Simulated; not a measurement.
Values are calculated unless marked as measured or tabulated.
Correlation energies from several functionals, in hartree. Species: At2+ [Hg] 6p3; Pb2+ [Hg]; Sr [Kr] 5s2; Sr2+ [Kr]; Hg [Hg]. Level of theory: non-relativistic Kohn-Sham, LDA (Slater exchange, Perdew-Wang correlation), spin-polarised, spherical densities, point nucleus (a radial shooting solver on a logarithmic mesh with Libxc functionals). Every spin shell is full or empty, so the densities are truly spherical. Functionals are evaluated on that one density, not self-consistently.

| functional | At2+ | Pb2+ | Sr | Sr2+ | Hg |
|---|---|---|---|---|---|
| PW92 | -8.7636 | -8.4606 | -3.4412 | -3.3790 | -8.3219 |
| VWN5 | -8.7993 | -8.4950 | -3.4563 | -3.3943 | -8.3557 |
| PZ | -8.7701 | -8.4682 | -3.4396 | -3.3771 | -8.3288 |
| Wigner | -4.4390 | -4.3464 | -1.9977 | -1.9264 | -4.3264 |
| Chachiyo | -8.6692 | -8.3698 | -3.3925 | -3.3318 | -8.2302 |
| PBE | -5.1638 | -4.9789 | -1.8474 | -1.8145 | -4.9017 |
| PBEsol | -5.7776 | -5.5708 | -2.1131 | -2.0716 | -5.4875 |
| LYP | -4.5303 | -4.3968 | -1.8359 | -1.7934 | -4.3447 |
| PW91 | -5.5414 | -5.3422 | -2.0045 | -1.9702 | -5.2567 |
| AM05 | -8.2698 | -7.9774 | -3.1804 | -3.1266 | -7.8405 |
| OP (B88) | -4.4413 | -4.3142 | -1.7665 | -1.7388 | -4.2561 |
| SCAN | -5.1941 | -5.0118 | -1.8574 | -1.8058 | -4.9460 |
| B95 | -6.4295 | -6.1950 | -2.2309 | -2.1989 | -6.0736 |
| Tao-Mo | -5.0502 | -4.8703 | -1.7675 | -1.7365 | -4.7922 |

Run times: 5 timed runs behind this took 0.17 to 0.29 s of wall time each (median 0.28 s), on one thread (processor not recorded).
